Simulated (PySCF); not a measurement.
Geometry:
| atom | x (Å) | y (Å) | z (Å) |
| --- | --- | --- | --- |
| Ti1 | 0.029 | 0.003 | -1.051 |
| C2 | 2.657 | -0.061 | 1.202 |
| C3 | 1.177 | -0.026 | 1.022 |
| C4 | 0.365 | 1.143 | 0.990 |
| C5 | 0.882 | 2.544 | 1.002 |
| C6 | -0.997 | 0.739 | 0.948 |
| C7 | -2.190 | 1.635 | 0.996 |
| C8 | -1.030 | -0.688 | 0.949 |
| C9 | -2.264 | -1.527 | 0.991 |
| C10 | 0.311 | -1.156 | 0.991 |
| C11 | 0.761 | -2.579 | 1.014 |
| H12 | 2.913 | -0.059 | 2.276 |
| H13 | 3.147 | 0.811 | 0.747 |
| H14 | 3.103 | -0.962 | 0.760 |
| H15 | 0.096 | 3.268 | 0.751 |
| H16 | 1.705 | 2.680 | 0.283 |
| H17 | 1.274 | 2.811 | 1.998 |
| H18 | -3.043 | 1.207 | 0.449 |
| H19 | -2.516 | 1.794 | 2.038 |
| H20 | -1.980 | 2.620 | 0.559 |
| H21 | -3.086 | -1.072 | 0.419 |
| H22 | -2.616 | -1.651 | 2.029 |
| H23 | -2.090 | -2.529 | 0.575 |
| H24 | -0.052 | -3.266 | 0.744 |
| H25 | 1.116 | -2.864 | 2.019 |
| H26 | 1.593 | -2.755 | 0.314 |
| C27 | 1.950 | -0.016 | -1.853 |
| H28 | 1.773 | -0.006 | -2.946 |
| H29 | 2.522 | -0.925 | -1.605 |
| H30 | 2.556 | 0.867 | -1.595 |
| C31 | -0.893 | 1.628 | -1.966 |
| H32 | -0.633 | 1.506 | -3.035 |
| H33 | -0.547 | 2.620 | -1.635 |
| H34 | -1.991 | 1.582 | -1.872 |
| C35 | -0.901 | -1.618 | -1.966 |
| H36 | -1.997 | -1.591 | -1.853 |
| H37 | -0.533 | -2.608 | -1.650 |
| H38 | -0.660 | -1.484 | -3.038 |

Geometry: PBE0-D3(BJ)/def2-SVP; GIAO shifts from PySCF, gas phase, non-relativistic, averaged over equivalent atoms.

At PBE0/pcSseg-1 (pcSseg-2 on Ti) (414 basis functions):
| atoms | δ (ppm) |
| --- | --- |
| Ti1 | 427.9 |
| C3/C4/C6/C8/C10 | 124.7 |
| C27/C31/C35 | 57.3 |
| C2/C5/C7/C9/C11 | 13.8 |
| H12/H13/H14/H15/H16/H17/H18/H19/H20/H21/H22/H23/H24/H25/H26 | 1.91 |
| H28/H29/H30/H32/H33/H34/H36/H37/H38 | 0.77 |

Scale: $^{49}$Ti (σref -940.31) against TiCl4; TMS for $^{13}$C (σref 184.41) and $^{1}$H (σref 31.27) (reference shieldings calculated alike).

**Question.** Estimate the result of repeating the calculation with B3LYP/pcSseg-1 (pcSseg-2 on Ti).

**Answer.** 
```json
{"atoms": "Ti1", "δ at B3LYP/pcSseg-1 (pcSseg-2 on Ti)": "445.0", "change": "+17.1"}
{"atoms": "C3/C4/C6/C8/C10", "δ at B3LYP/pcSseg-1 (pcSseg-2 on Ti)": "126.5", "change": "+1.8"}
{"atoms": "C27/C31/C35", "δ at B3LYP/pcSseg-1 (pcSseg-2 on Ti)": "58.1", "change": "+0.8"}
{"atoms": "C2/C5/C7/C9/C11", "δ at B3LYP/pcSseg-1 (pcSseg-2 on Ti)": "13.9", "change": "+0.1"}
{"atoms": "H12/H13/H14/H15/H16/H17/H18/H19/H20/H21/H22/H23/H24/H25/H26", "δ at B3LYP/pcSseg-1 (pcSseg-2 on Ti)": "1.91", "change": "+0.00"}
{"atoms": "H28/H29/H30/H32/H33/H34/H36/H37/H38", "δ at B3LYP/pcSseg-1 (pcSseg-2 on Ti)": "0.81", "change": "+0.04"}
```

Scale: TiCl4 for $^{49}$Ti (σref -1001.30); $^{13}$C (σref 179.24), $^{1}$H (σref 31.38) vs TMS (reference shieldings calculated alike).

The largest change is at Ti1 (Ti bonded to 8 C). Cost: 414 basis functions. The order of the carbon signals is the same at both levels.

The averaged H atoms aren't alike in the static structure (σ from 29 to 31 ppm); the average presumes fast exchange among these sites.

Wall time of the runs with 38 atoms in the input: B3LYP/pcSseg-1 Ti:pcSseg-2 NMR shielding, 2.2 min; PBE0/pcSseg-1 Ti:pcSseg-2 NMR shielding, 3.1 min. They ran on 2 threads of Intel Xeon at 2.6 GHz. The times give a sense of scale, and aren't a controlled comparison. The hosts were shared, so the times are rough.
